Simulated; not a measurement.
Reactions of `CC(C)(C)C(C)(C)C`.

Calculated with an electronic-structure code (gas phase, PBE0-D4/def2-TZVP geometries, no zero-point term in ΔE). CCSD(T)/CBS adds triple-zeta CCSD(T) − MP2 to the extrapolated MP2 energy (def2 sets, frozen cores). This one scheme is used for every species. Functionals use def2-TZVPP. B3LYP here is the variant with VWN-RPA as its local correlation; programs differ in this. Elements past krypton have def2 core potentials. For Sn, W outer-core shells are correlated without core-valence functions, which leaves a few kJ/mol of doubt a bond. Each species was taken in one conformer, which may not be the lowest.

| reaction | PBE0-D4 (eV) | B3LYP-D4 (eV) | ωB97M-V (eV) |
| --- | --- | --- | --- |
| `CC(C)(C)C(C)(C)C` → `CC(C)CC(C)(C)C` | -0.03 | -0.04 | 0.02 |
| `CC(C)(C)C(C)(C)C` + `O[Si]Cl` → `CC(C)(C)O[Si]Cl` + `CC(C)C` | 0.05 | -0.07 | 0.12 |
| `CC(C)(C)C(C)(C)C` + `B[SiH](O)F` → `B[SiH](F)OC` + `CC(C)C(C)(C)C` | 0.48 | 0.40 | 0.52 |
| `CC(C)(C)C(C)(C)C` → `CCC(C)CC(C)C` | -0.07 | -0.08 | 0.00 |
| `CC(C)(C)C(C)(C)C` + H₂ → `CC(C)C` + `CC(C)C` | -0.78 | -0.81 | -0.68 |
| `CC(C)(C)C(C)(C)C` → `CCCCCCCC` | 0.00 | -0.02 | 0.10 |
| `CC(C)(C)C(C)(C)C` + `[NH2][W]([OH])(=[S])=[S]` → `C[O][W]([NH2])(=[S])=[S]` + `CC(C)C(C)(C)C` | 0.37 | 0.28 | 0.43 |
| `CC(C)(C)C(C)(C)C` + `[OH][SnH3]` → `C[O][SnH3]` + `CC(C)C(C)(C)C` | 0.53 | 0.46 | 0.57 |
| `CC(C)(C)C(C)(C)C` → `CCCCC(C)CC` | -0.02 | -0.03 | 0.06 |
| `CC(C)(C)C(C)(C)C` → `CC(C)CCC(C)C` | -0.10 | -0.11 | -0.02 |

Problem. Give the CCSD(T)/CBS values in the same order. (An estimate is asked.)

Solution. The program gave: 0.02, 0.16, 0.56, 0.02, -0.64, 0.12, 0.45, 0.60, 0.08, -0.01 eV.

Largest T1 diagnostic: 0.022, for `[NH2][W]([OH])(=[S])=[S]`.

Wall times of runs on species here (2 to 26 atoms): PBE0-D4/def2-TZVPP single point (17 runs), 0.05 to 4.3 s each on 2 to 8 threads, plus one NVIDIA H100 GPU for 8 of the runs; PBE0-D4/def2-TZVP vibrational analysis (10 runs), 0.15 s to 3.5 min each on 2 to 8 threads, plus one NVIDIA H100 GPU for one of the runs. They ran on various AMD EPYC, Arm Neoverse and Intel Xeon processors (where recorded). Some hosts and some GPUs were shared, so the times are rough. The program was a development build.
